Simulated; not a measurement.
Start from `C[SiH2][Al]([CH3])[Cl]` and change one atom or group to get `[CH3][Al]([SiH3])[Cl]`.

PBE0-D4/def2-TZVP geometries, multiplicity 1. Each molecule was computed in one conformer, which needn't be the lowest.

| property | `C[SiH2][Al]([CH3])[Cl]` |
| --- | --- |
| size of the dipole moment (PBE/def2-TZVPP) / D | 2.52 |
| LUMO energy (ωB97M-V/def2-TZVPP) / eV | 0.19 |
| HOMO energy (PBE/def2-TZVPP) / eV | -6.15 |
| LUMO energy (PBE0/def2-TZVPP) / eV | -1.46 |
| size of the dipole moment (B3LYP/def2-TZVPP) / D | 2.51 |
| HOMO–LUMO gap (PBE0/def2-TZVPP) / eV | 5.80 |

(1) What does the change do to each property? (Best estimate.)

Results:

(1) The calculation gave: 
```
                                        property  `[CH3][Al]([SiH3])[Cl]`  shift
  size of the dipole moment (PBE/def2-TZVPP) / D                     1.66  -0.86
           LUMO energy (ωB97M-V/def2-TZVPP) / eV                     0.08  -0.11
               HOMO energy (PBE/def2-TZVPP) / eV                    -6.43  -0.28
              LUMO energy (PBE0/def2-TZVPP) / eV                    -1.59  -0.13
size of the dipole moment (B3LYP/def2-TZVPP) / D                     1.67  -0.84
            HOMO–LUMO gap (PBE0/def2-TZVPP) / eV                     5.96   0.16
```

With PBE0 the HOMO falls by 0.29 eV and the LUMO falls by 0.13 eV, so the gap widens by about 0.16 eV. PBE moves the HOMO by -0.28 eV and ωB97M-V by -0.30 eV. Dipoles are sizes alone; their direction can turn.

B3LYP here is the variant with VWN-RPA as its local correlation; programs differ in this.

Positive LUMOs are unbound, so they and the gaps depend on the basis.

Wall-clock times of runs on species here (10 to 13 atoms): PBE0-D4/def2-TZVPP single point (2 runs), 1.9 to 2.2 s each on 2 to 4 threads; B97M-V/def2-TZVPP single point, 4.4 s on 2 threads; wB97M-V/def2-TZVPP single point (2 runs), 6.5 to 8 s each on 2 to 4 threads; PBE0-D4/def2-TZVP relaxation (2 runs), 13 to 17 s each on 2 to 4 threads; PBE0-D4/def2-TZVP vibrational analysis, 76 s on 2 threads. The processor was AMD EPYC 9R45 (where recorded). Some hosts were shared with other jobs. The program was a development build.
